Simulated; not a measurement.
The numbers below are computed, except where a source is named.
Th40+, 50 electrons, occupied as [Kr] 4d10 4f4. Level of theory: Dirac Kohn-Sham, exchange-only PBE, spin-unpolarised, spherical densities, finite nucleus; open shells fill j = l - 1/2 first; Fermi nuclear charge, rms radius 5.7848 fm (a radial shooting solver on a logarithmic mesh with Libxc functionals).

Unscreened Slater integrals over Kohn-Sham orbitals (eV). Large and small components are both included. Empty in this configuration: 4f7/2.

integral          value
F0(4f5/2,4f5/2)  78.043
F2(4f5/2,4f5/2)  41.564
F4(4f5/2,4f5/2)  27.187
F0(4f5/2,4d5/2)  73.827
F2(4f5/2,4d5/2)  36.586
F4(4f5/2,4d5/2)  23.686
G1(4f5/2,4d5/2)  36.925
G3(4f5/2,4d5/2)  25.551
G5(4f5/2,4d5/2)  18.795
F0(4f5/2,4d3/2)  74.834
F2(4f5/2,4d3/2)  37.294
G1(4f5/2,4d3/2)  38.713
G3(4f5/2,4d3/2)  26.588
F0(4f5/2,4p3/2)  73.561
F2(4f5/2,4p3/2)  36.726
G2(4f5/2,4p3/2)  28.378
G4(4f5/2,4p3/2)  20.942
F0(4f5/2,4f7/2)  77.601
F2(4f5/2,4f7/2)  41.394
F4(4f5/2,4f7/2)  27.091
G2(4f5/2,4f7/2)  40.971
G4(4f5/2,4f7/2)  26.826
G6(4f5/2,4f7/2)  19.657
F0(4d5/2,4d5/2)  71.472
F2(4d5/2,4d5/2)  36.395
F4(4d5/2,4d5/2)  24.736
F0(4d5/2,4d3/2)  72.336
F2(4d5/2,4d3/2)  36.732
G2(4d5/2,4d3/2)  36.455
G4(4d5/2,4d3/2)  24.788
F0(4d5/2,4p3/2)  71.194
F2(4d5/2,4p3/2)  36.393
G1(4d5/2,4p3/2)  45.014
G3(4d5/2,4p3/2)  28.860
F0(4d5/2,4f7/2)  73.464
F2(4d5/2,4f7/2)  36.601
F4(4d5/2,4f7/2)  23.761
G1(4d5/2,4f7/2)  37.327
G3(4d5/2,4f7/2)  25.819
G5(4d5/2,4f7/2)  18.990
F0(4d3/2,4d3/2)  73.247
F2(4d3/2,4d3/2)  37.151
F0(4d3/2,4p3/2)  72.034
F2(4d3/2,4p3/2)  36.655
G1(4d3/2,4p3/2)  44.662
G3(4d3/2,4p3/2)  28.737
F0(4d3/2,4f7/2)  74.453
F2(4d3/2,4f7/2)  37.290
G3(4d3/2,4f7/2)  26.564
G5(4d3/2,4f7/2)  19.474
F0(4p3/2,4p3/2)  71.122
F2(4p3/2,4p3/2)  36.928
F0(4p3/2,4f7/2)  73.210
F2(4p3/2,4f7/2)  36.757
G2(4p3/2,4f7/2)  28.667
G4(4p3/2,4f7/2)  21.138
F0(4f7/2,4f7/2)  77.169
F2(4f7/2,4f7/2)  41.238
F4(4f7/2,4f7/2)  27.007
F6(4f7/2,4f7/2)  19.792

Timing: the calculation behind this needed 0.1 s on one thread (processor not recorded).
